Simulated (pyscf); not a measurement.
A first-order saddle from PySCF, ωB97X-D3(BJ)/def2-SVP:

```xyz
6

O      0.8233    -0.6405     1.1297
Hf    -0.9959    -0.3764     0.8729
O     -0.8953    -2.1275     0.2662
O     -1.5675     1.0067    -0.3889
H      0.2904    -1.7331     0.6526
H     -1.5277     1.5072    -1.2040
```
Charge 0, spin multiplicity 1.

Surface: singlet, charge 0. Lowest wavenumbers (cm⁻¹): 1845i, 130, 170, 298, 459.

Problem. What reaction is this the transition state of?

Solution. O=Hf(OH)–OH ⇌ O=Hf(OH)–OH, a hydrogen shift read from left to right: H–O broken and H–O formed. At ωB97M-D3(BJ)/def2-TZVP it lies +1.89 eV from the left side and +1.89 eV from the right (each side as separated species at their lowest minima found). At the saddle there is also a short H–Hf contact that neither side keeps: H passes between two O atoms bound to the same Hf, in a four-membered ring. The contact alone doesn't show that Hf assists the step. This is the saddle that the search found; another between the same sides may lie lower. Elements past Kr carry the def2 core potentials, without spin-orbit coupling.
